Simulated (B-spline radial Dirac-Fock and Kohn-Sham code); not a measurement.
The free nobelium atom: differential elastic cross section for electrons at 1.54 keV

Calculated with a radial B-spline solver, using relativistic (Dirac) partial waves in the static field of the Dirac-Fock atom with Furness-McCarthy exchange, without polarisation or absorption potentials.

Input file task.json (cfg lists n, l and occupation; rrms is the nuclear radius in fm):

```json
{"items": [{
  "Z": 102,
  "q": 0,
  "cfg": [[1, 0, 2], [2, 0, 2], [2, 1, 6], [3, 0, 2], [3, 1, 6], [3, 2, 10], [4, 0, 2], [4, 1, 6], [4, 2, 10], [4, 3, 14], [5, 0, 2], [5, 1, 6], [5, 2, 10], [5, 3, 14], [6, 0, 2], [6, 1, 6], [7, 0, 2]],
  "A": 259,
  "rrms": 5.8989,
  "do": "elastic",
  "energies": [[1540.0, 0]],
  "theta": [0, 0.5, 1, 2, 4, 8, 12, 16, 24, 32, 45, 60, 75, 90, 105, 120, 135, 150, 165, 180]
}]}
```

Command: `python xray2_run.py task.json out`

```
θ (°)  dσ/dΩ (a₀²/sr)  Sherman function
    0             271             0.000
  0.5             266             0.000
    1             251             0.000
    2             201             0.000
    4             102             0.000
    8            26.5            -0.001
   12            8.82            -0.004
   16            3.63            -0.012
   24            1.24            -0.007
   32           0.650             0.046
   45           0.297             0.057
   60           0.102            -0.258
   75           0.148             0.065
   90          0.0948             0.342
  105          0.0118            -0.873
  120           0.196            -0.161
  135           0.156            -0.060
  150          0.0201            -0.323
  165           0.549            -0.032
  180            1.03             0.000
```

The total elastic cross section is 9.43 a₀², the first transport cross section 1.98 a₀² and the second, weighted with (3/2) sin²θ, 1.95 a₀². The mean deflection is ⟨1 − cos θ⟩ = 0.210, and 8.7 % of the collisions scatter beyond 90°.

On this grid of angles the cross section has minima near 60°, 105°, 150°, from interference among the few low partial waves with large phase shifts.
